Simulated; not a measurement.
The numbers below are computed, except where a source is named.
Po II, 83 electrons, occupied as [Xe] 4f13 5d10 6p6 (not the ground configuration). Level of theory: Dirac Kohn-Sham, PBEsol, spin-unpolarised, spherical densities, finite nucleus; open shells are shared between the two j in proportion to 2j + 1; Fermi nuclear charge, rms radius 5.5628 fm (a radial shooting solver on a logarithmic mesh with Libxc functionals).

Normalised radial functions P(r) = r R(r) (large component), r in bohr:

r	5s1/2
0.0009448	0.1021
0.001479	0.1379
0.002333	0.1808
0.003652	0.2228
0.005761	0.2484
0.009018	0.2249
0.01423	0.1071
0.02245	-0.1224
0.03513	-0.3510
0.05543	-0.2858
0.08676	0.2353
0.1369	0.5149
0.2143	-0.3058
0.338	-0.6763
0.5334	0.7538
0.8348	1.2976
1.317	0.4574
2.061	0.0420
3.252	0.0006
5.091	0.0000
8.032	0.0000

5s1/2: eigenvalue -193.92 eV, 4 radial nodes at r = 0.0180, 0.0730, 0.189, 0.433 bohr, <r> = 0.800 bohr, 90 % of the charge inside 1.13 bohr.

Run time: the calculation behind this took 0.17 s of wall time on one thread (processor not recorded).
